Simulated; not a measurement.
Task: Th+, 89 electrons, occupied as [Rn] 6d1 7s2 (the NIST ground configuration). Calculated with a radial shooting solver on a logarithmic mesh with Libxc functionals: scalar-relativistic Kohn-Sham, PW91, spin-polarised, spherical densities, finite nucleus; open shells are filled with parallel spins first (spin-orbit coupling, left out, can overturn this in heavy ions); Fermi nuclear charge, rms radius 5.7848 fm. Some entries of the table are withheld. Estimate them.

orbital,occ.,eigenvalue (eV),r(max) (bohr)
1s down,1,-109925.6,0.008453
1s up,1,-109925.6,0.008453
2s up,1,-20393.05,0.04996
2s down,1,-20393.03,0.04996
2p up,3,-17080.50,0.04243
2p down,3,-17080.48,0.04243
3s up,1,-5117.214,0.1412
3s down,1,-5117.207,0.1412
3p up,3,-4191.739,0.1434
3p down,3,-4191.732,0.1434
3d up,5,-3358.334,0.1171
3d down,5,-3358.322,0.1171
4s up,1,-1292.156,0.3150
4s down,1,-1292.142,0.3150
4p up,3,-989.3665,0.3355
4p down,3,-989.3536,0.3355
4d up,5,-674.3733,0.3390
4d down,5,-674.3579,0.3390
4f up,7,-337.1297,0.2962
4f down,7,-337.1129,0.2962
5s up,1,-290.5274,0.6598
5s down,1,-290.4783,0.6598
5p up,3,-198.1947,0.7325
5p down,3,-198.1491,0.7325
5d up,5,-98.5019,0.8340
5d down,5,-98.4585,0.8340
6s up,1,-53.4287,1.412
6s down,1,-53.2108,1.410
6p up,3,-30.8419,1.675
6p down,3,-30.4513,1.669
7s up,1,-10.3338,(1)
7s down,1,-9.8984,(2)
6d up,1,-9.8246,(3)
6d down,0,-9.2854,(4)
7p up,0,-6.0650,4.275
7p down,0,-5.8022,4.329

Result: 
(1) 7s up r(max) (bohr): 3.335
(2) 7s down r(max) (bohr): 3.358
(3) 6d up r(max) (bohr): 2.351
(4) 6d down r(max) (bohr): 2.345

Cost: the run behind this took 0.46 s (wall time) on one thread (processor not recorded).
